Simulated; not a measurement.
Values are calculated unless marked as measured or tabulated.
A nucleus of charge 87.8 with 85 electrons, 85 electrons, occupied as [Hg] 6p5.

Level of theory: scalar-relativistic Kohn-Sham, PBE, spin-polarised, spherical densities, finite nucleus; open shells are filled with parallel spins first (spin-orbit coupling, left out, can overturn this in heavy ions); Fermi nuclear charge, rms radius 5.6951 fm (a radial shooting solver on a logarithmic mesh with Libxc functionals).

Energy parts (eV):
total: -675315.78
kinetic: 779261.58
electron-nucleus: -1695400.20
Hartree: 252626.63
exchange-correlation: -11803.80

Orbitals (lengths in bohr, moments of r in powers of bohr):
1s up: occ. 1; eigenvalue (eV) -103577.1; <r> 0.01461
1s down: occ. 1; eigenvalue (eV) -103577.1; <r> 0.01461
2s up: occ. 1; eigenvalue (eV) -19038.83; <r> 0.06141
2s down: occ. 1; eigenvalue (eV) -19038.82; <r> 0.06141
2p up: occ. 3; eigenvalue (eV) -16064.71; <r> 0.05655
2p down: occ. 3; eigenvalue (eV) -16064.68; <r> 0.05655
3s up: occ. 1; eigenvalue (eV) -4734.975; <r> 0.1584
3s down: occ. 1; eigenvalue (eV) -4734.955; <r> 0.1584
3p up: occ. 3; eigenvalue (eV) -3898.421; <r> 0.1616
3p down: occ. 3; eigenvalue (eV) -3898.399; <r> 0.1616
3d up: occ. 5; eigenvalue (eV) -3117.859; <r> 0.1467
3d down: occ. 5; eigenvalue (eV) -3117.838; <r> 0.1467
4s up: occ. 1; eigenvalue (eV) -1175.743; <r> 0.3452
4s down: occ. 1; eigenvalue (eV) -1175.710; <r> 0.3452
4p up: occ. 3; eigenvalue (eV) -901.8517; <r> 0.3699
4p down: occ. 3; eigenvalue (eV) -901.8174; <r> 0.3699
4d up: occ. 5; eigenvalue (eV) -607.7950; <r> 0.3856
4d down: occ. 5; eigenvalue (eV) -607.7568; <r> 0.3856
4f up: occ. 7; eigenvalue (eV) -289.7025; <r> 0.3895
4f down: occ. 7; eigenvalue (eV) -289.6611; <r> 0.3895
5s up: occ. 1; eigenvalue (eV) -260.7917; <r> 0.7353
5s down: occ. 1; eigenvalue (eV) -260.7031; <r> 0.7353
5p up: occ. 3; eigenvalue (eV) -179.1517; <r> 0.8295
5p down: occ. 3; eigenvalue (eV) -179.0668; <r> 0.8293
5d up: occ. 5; eigenvalue (eV) -89.5515; <r> 1.001
5d down: occ. 5; eigenvalue (eV) -89.4009; <r> 0.9997
6s up: occ. 1; eigenvalue (eV) -55.6489; <r> 1.665
6s down: occ. 1; eigenvalue (eV) -54.9594; <r> 1.661
6p up: occ. 3; eigenvalue (eV) -36.8643; <r> 2.020
6p down: occ. 2; eigenvalue (eV) -36.0881; <r> 2.024

The highest occupied level is 6p down at -36.088 eV. Spin moment in Bohr magnetons: 1. The electron density at the nucleus is 4.776e+06 e/bohr^3 (large components only). Summed over all electrons, <r^2> = 52.22 bohr^2, which gives a Langevin (diamagnetic) susceptibility term of -41.4 x 10^-6 cm^3/mol. The spin density at the nucleus is -8.460 e/bohr^3 (1s -0.905, 2s 0.293, 3s 0.323, 4s 0.183, 5s 0.752, 6s -9.106). The density falls to 0.001 e/bohr^3 at r = 3.77 bohr.

The run behind this needed 0.34 s of wall time on one thread (processor not recorded).
